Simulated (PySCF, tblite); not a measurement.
Isomers of C3H6F2Si. Computed with GFN2-xTB (tblite): harmonic, unscaled wavenumbers at the GFN2-xTB geometry, gas phase. This tight-binding method is rough: wavenumbers can miss measured ones by several per cent, in bad cases by 10 to 20. Modes of hydrogen on silicon can be 10 to 20 % off. One conformer each.

Electronic energies: PBE0/pcSseg-1 single points on the GFN2-xTB geometries (PySCF, gas phase).

| SMILES | electronic energy, lowest = 0 (kcal/mol) |
| --- | --- |
| C=C(F)C[SiH2]F | 3.9 |
| F/C=C\C[SiH2]F | 6.2 |
| C/C(F)=C\[SiH2]F | 0.0 |
| F/C=C(/F)C[SiH3] | 51.4 |
| FC[C@@H]1C[Si@H]1F | 18.3 |

Task: How do GFN2-xTB zero-point energies change the relative energies?

Result: 
| SMILES | ZPE (kcal/mol) | of it from modes above 1550 cm⁻¹ | electronic (kcal/mol) | with ZPE, lowest = 0 (kcal/mol) | lowest mode (cm⁻¹) | rings |
| --- | --- | --- | --- | --- | --- | --- |
| C/C(F)=C\[SiH2]F | 50.2 | 26.5 | 0.0 | 0.0 | 34 | 0 |
| C=C(F)C[SiH2]F | 50.1 | 26.8 | 3.9 | 3.8 | 44 | 0 |
| F/C=C\C[SiH2]F | 50.4 | 26.6 | 6.2 | 6.4 | 33 | 0 |
| FC[C@@H]1C[Si@H]1F | 52.5 | 25.1 | 18.3 | 20.5 | 78 | 1 |
| F/C=C(/F)C[SiH3] | 48.3 | 25.4 | 51.4 | 49.4 | 39 | 0 |

The zero-point energies span 4.2 kcal/mol, from `F/C=C(/F)C[SiH3]` to `FC[C@@H]1C[Si@H]1F`. The order is unchanged.

Task: And how do the electronic energies of GFN2-xTB itself compare?

Result: `C/C(F)=C\[SiH2]F` 0.0; `C=C(F)C[SiH2]F` 2.3; `F/C=C\C[SiH2]F` 5.1; `FC[C@@H]1C[Si@H]1F` 24.8; `F/C=C(/F)C[SiH3]` 44.9 kcal/mol, lowest = 0. Against the energies above, taken from the same isomer `C/C(F)=C\[SiH2]F`, the largest difference is 6.5 kcal/mol.

Task: What do entropy and thermal enthalpy add at 298.15 K and 1 bar (rigid rotor, harmonic oscillator, one conformer each)?

Result: 
```json
{"SMILES": "C/C(F)=C\\[SiH2]F", "point group": "C1", "symmetry number": "1", "S (cal/(mol K))": "89.3", "H − H(0) (kcal/mol)": "5.65", "ZPE + H − H(0) − TS (kcal/mol)": "29.3"}
{"SMILES": "C=C(F)C[SiH2]F", "point group": "C1", "symmetry number": "1", "S (cal/(mol K))": "88.5", "H − H(0) (kcal/mol)": "5.50", "ZPE + H − H(0) − TS (kcal/mol)": "29.2"}
{"SMILES": "F/C=C\\C[SiH2]F", "point group": "C1", "symmetry number": "1", "S (cal/(mol K))": "88.9", "H − H(0) (kcal/mol)": "5.46", "ZPE + H − H(0) − TS (kcal/mol)": "29.4"}
{"SMILES": "FC[C@@H]1C[Si@H]1F", "point group": "C1", "symmetry number": "1", "S (cal/(mol K))": "84.4", "H − H(0) (kcal/mol)": "5.16", "ZPE + H − H(0) − TS (kcal/mol)": "32.5"}
{"SMILES": "F/C=C(/F)C[SiH3]", "point group": "C1", "symmetry number": "1", "S (cal/(mol K))": "88.0", "H − H(0) (kcal/mol)": "5.54", "ZPE + H − H(0) − TS (kcal/mol)": "27.6"}
```

Wall-clock times with 12 atoms in the input: PBE0/pcSseg-1 NMR shielding in PySCF (5 runs), 12 to 30 s each. They ran on one thread of various Arm Neoverse and Intel Xeon processors. The times give a sense of scale. The hosts were shared with other jobs.
